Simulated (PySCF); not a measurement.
C2H8AlN (SMILES [CH3][Al]([CH3])[NH2]), singlet, geometry from GFN2-xTB (such geometries of metal compounds can be far from the true shape), atoms displaced at random by about 0.03 Å a coordinate.

Here is a job for PySCF.
```python
from pyscf import gto, scf, dft

mol = gto.Mole()
mol.atom = '''
    Al   -0.01098807    0.01296284    0.07524683
    C    -1.47160169   -1.33242043   -0.17578192
    H    -1.16993447   -2.31004151   -0.45275279
    H    -2.22509810   -0.93536563   -0.92948683
    H    -2.04424414   -1.44249492    0.74911775
    C     0.09851536    1.70697267   -0.92186761
    H     0.87232499    1.80250627   -1.70291295
    H     0.34568746    2.55028416   -0.25095446
    H    -0.85188857    2.01527887   -1.44321166
    N     1.40825153   -0.47629210    1.07619617
    H     2.23067393    0.15077397    1.30879472
    H     1.41089977   -1.36923327    1.60180333
'''
mol.basis = 'sto-3g'
mol.verbose = 4
mol.build()

mf = dft.RKS(mol)
mf.xc = 'b3lyp'
mf.kernel()
g = mf.nuc_grad_method()
grad = g.kernel()
```

**Question.** What Mulliken (on the basis functions themselves) charges in atom order does B3LYP/STO-3G, gradient in PySCF give?

**Answer.** Al1 0.93, C2 -0.44, H3 0.05, H4 0.04, H5 0.04, C6 -0.44, H7 0.05, H8 0.04, H9 0.04, N10 -0.59, H11 0.14, H12 0.14

**Question.** What is the computed dipole moment (B3LYP/STO-3G, gradient)?

**Answer.** 1.09 D

**Question.** Predict the HOMO energy from B3LYP/STO-3G, gradient.

**Answer.** -3.11 eV

**Question.** What number of basis functions does B3LYP/STO-3G, gradient give?

**Answer.** 32

**Question.** What is the computed total energy (B3LYP/STO-3G, gradient)?

**Answer.** -373.6759 Eh

**Question.** Give the HOMO-LUMO gap at the level B3LYP/STO-3G, gradient.

**Answer.** 7.98 eV
